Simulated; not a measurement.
`B[SiH](Br)N=C` + `CNBN` → `BNBNC` + `C=N[SiH2]Br`  (cleavage of the B–Si bond)

Isolated molecules relaxed with PBE0-D4/def2-TZVP; ΔE leaves out vibrations. CCSD(T)/CBS is the MP2 limit (def2-TZVPP, def2-QZVPP) plus CCSD(T) − MP2 in def2-TZVPP, frozen cores. DFT in def2-TZVPP. HSE06 is defined as in plane-wave codes. For Br outer-core shells are correlated without core-valence functions, which leaves a few kJ/mol of doubt a bond. Scalar relativity is left out up to krypton. Each species was taken in one conformer, which may not be the lowest. Close contacts that the SMILES don't draw, and that count in the energies: Br···B 2.40 Å in `B[SiH](Br)N=C`.

`B[SiH](Br)N=C`:

Z-matrix (Å, degrees):
```
B
Br 1 2.405
Si 1 1.949 2 64.2
H 1 1.193 2 103.4 3 -115.4
H 1 1.192 2 103.5 3 116.5
N 3 1.704 1 123.4 2 -104.9
H 3 1.478 1 126.6 2 94.8
C 6 1.255 3 133.8 1 79.2
H 8 1.095 6 120.3 3 -176.1
H 8 1.099 6 123.5 3 4.0
```

`CNBN`:

Cartesian coordinates in Å:
```
C -1.558 -0.702 -0.299
N -0.330 0.034 -0.452
B 0.692 0.134 0.510
N 1.876 0.873 0.300
H -2.440 -0.055 -0.370
H -1.662 -1.494 -1.049
H -1.570 -1.172 0.684
H -0.237 0.503 -1.339
H 0.550 -0.437 1.557
H 2.088 1.384 -0.539
H 2.592 0.932 0.998
```

`BNBNC`:

Z-matrix (Å, degrees):
```
C
N 1 1.445
H 1 1.090 2 110.3
H 1 1.095 2 112.5 3 120.2
H 1 1.092 2 110.1 3 -119.1
B 2 1.394 1 130.3 3 -27.4
H 2 1.006 1 113.8 3 151.1
N 6 1.452 2 125.3 1 -4.8
H 6 1.200 2 116.9 1 173.9
B 8 1.402 6 132.0 2 -27.6
H 8 1.010 6 112.6 2 162.1
H 10 1.195 8 120.6 6 4.0
H 10 1.199 8 118.9 6 -174.6
```

`C=N[SiH2]Br`:

```xyz
8

C    -0.415   -1.478   -0.180
N     0.475   -0.702    0.256
Si    0.285    1.022    0.288
Br    1.781    1.902   -1.086
H    -1.385   -1.145   -0.583
H    -0.251   -2.561   -0.176
H    -1.061    1.458   -0.173
H     0.572    1.504    1.655
```

Q: Is it downhill or uphill in electronic energy at CCSD(T)/CBS, and by how much? (An estimate is asked.)

A: the program gave: Downhill: ΔE = -131.7 kJ/mol.

Q: What do these levels give: PBE0-D4, r2SCAN0-D4, HSE06, MP2/def2-SVP, HF/def2-QZVPP, MP2/def2-QZVPP? (An estimate is asked.)

A: the program gave: PBE0-D4 -113.5, r2SCAN0-D4 -122.4, HSE06 -113.7, MP2/def2-SVP -151.5, HF/def2-QZVPP -166.8, MP2/def2-QZVPP -133.7 kJ/mol.

Largest T1 diagnostic among the species: 0.013.

From PBE to PBE0 (25 % exact exchange), in def2-TZVPP and without D4, ΔE moves by −11.0 kJ/mol. In def2-TZVPP, CCSD(T) changes the Hartree–Fock value by +32.7 kJ/mol (the triples alone add +4.9 kJ/mol) and MP2 changes it by +31.6 kJ/mol. Leaving LDA and LC-ωPBE aside and taking each functional with its dispersion term where it has one, the values, not all of them listed here, spread over 38.4 kJ/mol, from BHLYP-D4 to PBE-D4. LDA lies +4.1 kJ/mol from PBE without D4.

Wall times of runs on species here (8 to 13 atoms): PBE-D4/def2-TZVPP single point (4 runs), 1.5 to 3.3 s each; PBE0-D4/def2-TZVPP single point (4 runs), 1.5 to 3.3 s each; CCSD(T)/def2-SVP single point (4 runs), 2.1 to 7 s each; r2SCAN0-D4/def2-TZVPP single point (4 runs), 2.1 to 5.5 s each; PBE0-D4/def2-TZVP relaxation (4 runs), 15 to 61 s each; PBE0-D4/def2-TZVP vibrational analysis (4 runs), 72 s to 2.6 min each. They ran on 2 to 4 threads of various Arm Neoverse and Intel Xeon processors (where recorded). Some hosts were shared, so the times are rough. The program was a development build.
